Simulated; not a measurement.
Reactions of `F[SiH2][CH2][AlH2]`.

Calculated with an electronic-structure code (gas phase, PBE0-D4/def2-TZVP geometries, no zero-point term in ΔE). CBS: MP2 limit from def2 TZ/QZ plus the TZ coupled-cluster correction, frozen cores. This one scheme is used for every species. One conformer a species, not always the lowest. Close contacts that the SMILES don't draw, and that count in the energies: Al···N 2.27 Å in `BNC[CH2][AlH2]`; Al···F 1.99 Å in `[F][Al]([F])[S][AlH2]`.

(1) Order these by ΔE at CCSD(T)/CBS, lowest first. (An estimate is asked.)
A. `F[SiH2][CH2][AlH2]` + `BC(=C)O` → `BC(=C)O[SiH2]F` + `[CH3][AlH2]`
B. `F[SiH2][CH2][AlH2]` + `BNC` → `BNC[CH2][AlH2]` + `F[SiH3]`
C. `F[SiH2][CH2][AlH2]` + CH₃OH → `C[O][AlH2]` + `C[SiH2]F`
D. `F[SiH2][CH2][AlH2]` + `[F][Al]([F])[SH]` → `[F][Al]([F])[S][AlH2]` + `C[SiH2]F`
E. `F[SiH2][CH2][AlH2]` + `[SiH3]OCS` → `F[SiH2][SiH3]` + `[AlH2][CH2]OCS`
F. `F[SiH2][CH2][AlH2]` + NH₃ → `NC[SiH2]F` + `[AlH3]`
G. `F[SiH2][CH2][AlH2]` + `N[SiH](F)F` → `F[SiH2]N[SiH](F)F` + `[CH3][AlH2]`
H. `F[SiH2][CH2][AlH2]` + CH₄ → `[CH3][AlH2]` + `C[SiH2]F`

Largest T1 diagnostic: 0.013, for `BC(=C)O`.

Results:

(1) D (-136.0 kJ/mol), C (-124.5 kJ/mol), A (-76.2 kJ/mol), G (-53.8 kJ/mol), H (+21.8 kJ/mol), B (+49.8 kJ/mol), F (+118.0 kJ/mol), E (+206.9 kJ/mol).

Wall times of runs on species here (4 to 14 atoms): PBE0-D4/def2-TZVP relaxation (21 runs), 0.85 to 92 s each; PBE0-D4/def2-TZVP vibrational analysis (18 runs), 1.7 s to 6.5 min each. They ran on 2 to 4 threads of various AMD EPYC, Arm Neoverse and Intel Xeon processors (where recorded). Some hosts were shared with other jobs. The program was a development build.
